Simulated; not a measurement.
Stretching the Al1–H2 bond in AlH5Si (SMILES [AlH2][SiH3]) (multiplicity 1 held, fragments rigid). Energies count from the point at 1.583 Å.
Geometry at that point (charge 0, multiplicity 1):
```xyz
7

Al     0.03395    -0.60451    -1.15928
H     -1.28812    -0.73734    -2.02063
H      1.38584    -1.18781    -1.74138
Si    -0.02792     0.52763     1.02391
H     -0.03927     2.00389     0.82697
H      1.14506     0.20807     1.87836
H     -1.25391     0.18491     1.79249
```

R- and RO- levels are restricted; in cc, def2 and unpolarised 6-31G sets they are followed outwards from rest. Active spaces are followed from a long bond inwards. Curves can end on different states.

Cores are frozen in the correlated methods.

Run with an electronic-structure code (Gaussian basis) for Hartree–Fock, density functionals and correlated methods. Each number belongs to the level named beside it.

| level | energy at R = 5.067 Å (kcal/mol) |
|---|---|
| R-MP2/cc-pV(D+d)Z | 114.77 |
| R-SCS-MP2/cc-pV(D+d)Z | 108.02 |
| R-CCSD/cc-pV(D+d)Z | 89.66 |
| R-CCSD(T)/cc-pV(D+d)Z | 72.93 |
| R-CCSDT/cc-pV(D+d)Z | 82.42 |
| CASSCF(2,2)/cc-pV(D+d)Z | (withheld) |
| SC-NEVPT2 on CASSCF(2,2)/cc-pV(D+d)Z | (withheld) |
| FIC-MRCISD on CASSCF(2,2)/cc-pV(D+d)Z | 81.57 |
| FIC-MRCISD+Q on CASSCF(2,2)/cc-pV(D+d)Z | 82.10 |

At this distance a single closed-shell determinant is a poor reference: beside R-CCSDT and the MRCI levels, R-CCSD and the MP2 levels end too high and R-CCSD(T) falls too low, which is a failure of these methods and not the bond's true energy.

**Question.** What belongs in the gaps?

**Answer.** 
- CASSCF(2,2)/cc-pV(D+d)Z, energy at R = 5.067 Å (kcal/mol): 75.35
- SC-NEVPT2 on CASSCF(2,2)/cc-pV(D+d)Z, energy at R = 5.067 Å (kcal/mol): 78.99

Doubts at one or more of the structures used: a restricted determinant that unrestricted orbitals would lower (R-MP2/cc-pV(D+d)Z, R-SCS-MP2/cc-pV(D+d)Z, R-CCSD/cc-pV(D+d)Z, R-CCSD(T)/cc-pV(D+d)Z, R-CCSDT/cc-pV(D+d)Z); other coupled-cluster roots lie near (R-CCSD/cc-pV(D+d)Z, R-CCSD(T)/cc-pV(D+d)Z, R-CCSDT/cc-pV(D+d)Z); T1 above 0.05 (R-CCSD/cc-pV(D+d)Z, R-CCSD(T)/cc-pV(D+d)Z, R-CCSDT/cc-pV(D+d)Z).

The program is a first-principles code.
